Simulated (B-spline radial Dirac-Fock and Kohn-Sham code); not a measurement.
ΔSCF core binding energies without Breit or QED terms, calculated with a radial B-spline solver.

A sound run for the free thorium atom in the configuration 1s2 2s2 2p6 3s2 3p6 3d10 4s2 4p6 4d10 4f14 5s2 5p6 5d10 6s2 6p6 6d2 7s2: The ground state converged in 12 iterations, with total energy -26510.48837 Ha, virial ratio 1.82738 and highest orbital energy -5.70 eV. ΔSCF binding energies: K (1s) 110332.2 eV, L3 (2p3/2) 16362.4 eV, M5 (3d5/2) 3347.8 eV.

A second run, with one unsound setting: The ground state converged in 16 iterations, with total energy -336.49545 Ha, virial ratio 30.42015 and highest orbital energy -0.49 eV. ΔSCF binding energies: K (1s) 19.48 eV, L3 (2p3/2) 18.86 eV, M5 (3d5/2) 17.61 eV.

```
iter   energy (Ha)        error
   1     -198.02922919  1.20e+00
   2     -114.21072301  1.63e+00
   3     -326.74244036  2.83e-01
   4     -332.92374852  1.29e-01
   5     -330.67124795  1.93e-01
   6     -335.35474498  5.58e-02
   7     -335.34361664  9.53e-02
   8     -336.46110734  9.82e-03
   9     -336.49126966  2.80e-03
  16     -336.49544555  4.47e-07
```

Problem. Which fault fits the second run best?
A. functional not served
B. nuclear radius in wrong units
C. tolerance below the noise
D. too few iterations

Solution. B. The input had radius_factor = 100000.0: radius_factor inflates the nucleus far beyond its size, which weakens the binding of the inner electrons.
